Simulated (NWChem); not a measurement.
```tsv
	SMILES	formula	geometry optimised at
A	[F][BiH][F]	BiHF2	PBE0/def2-SVP
B	[F][Bi]([F])[F]	BiF3	PBE0/def2-SVP
C	N=C=O	CHNO	B3LYP/6-31G* (spherical d)
D	[F][Bi]([F])[Cl]	BiClF2	PBE0/def2-SVP
```

Task: Rank by lowest singlet excitation energy, lowest first, as NWChem gives it at CAM-B3LYP/def2-SVPD, TDA; def2 core potentials past Kr.

Result: A (5.30 eV), D (5.95 eV), C (6.43 eV), B (7.26 eV)
